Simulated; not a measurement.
All-electron atom: F3+ in [He] 2s1.75 2p2 3d0.25 (fractional occupations, a model configuration). Calculated with a radial shooting solver on a logarithmic mesh with Libxc functionals: scalar-relativistic Kohn-Sham, BLYP, spin-polarised, spherical densities, point nucleus; open shells are filled with parallel spins first.

Unscreened Slater integrals over Kohn-Sham orbitals (hartree). They are taken over the spin-up orbitals. Empty in this configuration: 3s.

integral        value
F0(3d,3d)     0.35179
F2(3d,3d)     0.17863
F4(3d,3d)     0.11483
F0(3d,2p)     0.45813
F2(3d,2p)     0.10366
G1(3d,2p)    0.081190
G3(3d,2p)    0.046188
F0(3d,2s)     0.45735
G2(3d,2s)    0.065582
F0(3d,1s)     0.46643
G2(3d,1s)  0.00053017
F0(3d,3s)     0.35802
G2(3d,3s)     0.16779
F0(2p,2p)      1.1344
F2(2p,2p)     0.53040
F0(2p,2s)      1.0835
G1(2p,2s)     0.65070
F0(2p,1s)      1.5765
G1(2p,1s)     0.21555
F0(2p,3s)     0.48123
G1(2p,3s)    0.044351
F0(2s,2s)      1.0499
F0(2s,1s)      1.4774
G0(2s,1s)     0.12455
F0(2s,3s)     0.47670
G0(2s,3s)    0.034954
F0(1s,1s)      5.3472
F0(1s,3s)     0.53975
G0(1s,3s)    0.019680
F0(3s,3s)     0.36720

Derived for the open shells (J is the average intra-shell exchange parameter used in DFT+U). 2p: J = F2/5 = 0.1061 hartree; in LS coupling 1D lies 6 F2/25 = 0.1273 hartree above 3P. 3d: Racah B = F2/49 - 5 F4/441 = 0.002344 hartree, C = 35 F4/441 = 0.009114 hartree, C/B = 3.89, F4/F2 = 0.643, J = (F2 + F4)/14 = 0.02096 hartree.

Run time: the calculation behind this took 0.08 s on one thread (processor not recorded).
